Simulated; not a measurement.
Species: CH8ClNSi2, net charge 0, singlet state. 
Coordinates optimised at B3LYP-D3(BJ)/def2-TZVP:
```xyz
13

Si     0.6194     0.4621    -0.5705
C      1.5142    -1.1142    -0.9724
Cl     1.2633     1.0615     1.3231
N     -1.0862     0.2670    -0.6236
Si    -2.0752    -0.9955     0.0393
H      0.9671     1.5715    -1.4799
H      1.2335    -1.4690    -1.9662
H      2.5924    -0.9485    -0.9526
H      1.2811    -1.8954    -0.2481
H     -1.5857     1.1041    -0.8959
H     -2.8239    -0.5511     1.2391
H     -1.1775    -2.1096     0.4098
H     -3.0628    -1.4643    -0.9619
```

Quantity: vertical ionisation energy (to the doublet state of charge +1; each state is the SCF solution reached for its spin), in eV. Correlated levels leave the core frozen unless marked. Open shells are spin-unrestricted. No spin-orbit coupling. Non-relativistic. CBS marks a two-point X^-3 extrapolation of the correlation energy; Hartree-Fock from the larger set. The bracket is a focal-point correction in the basis named.

```csv
level,program,vertical ionisation energy (eV)
SVWN5/def2-TZVPD,unnamed code,9.52
PBE/def2-TZVPD,unnamed code,9.38
PBE0/def2-TZVPD,unnamed code,9.72
BHLYP/def2-TZVPD,unnamed code,[?]
CAM-B3LYP/def2-TZVPD,unnamed code,[?]
wB97M-V/def2-TZVPD,unnamed code,[?]
B2PLYP/def2-TZVPD,unnamed code,[?]
CCSD/aug-cc-pV(D+d)Z,unnamed code,9.88
"RI-MP2/CBS(aug-cc-pV(T+d)Z,aug-cc-pV(Q+d)Z)+[CCSD(T)-MP2]/aug-cc-pV(T+d)Z",unnamed code,10.17
```

Problem. Complete the blanks.

Solution. 
- BHLYP/def2-TZVPD, vertical ionisation energy (eV): 9.78
- CAM-B3LYP/def2-TZVPD, vertical ionisation energy (eV): 9.93
- wB97M-V/def2-TZVPD, vertical ionisation energy (eV): 9.99
- B2PLYP/def2-TZVPD, vertical ionisation energy (eV): 9.90
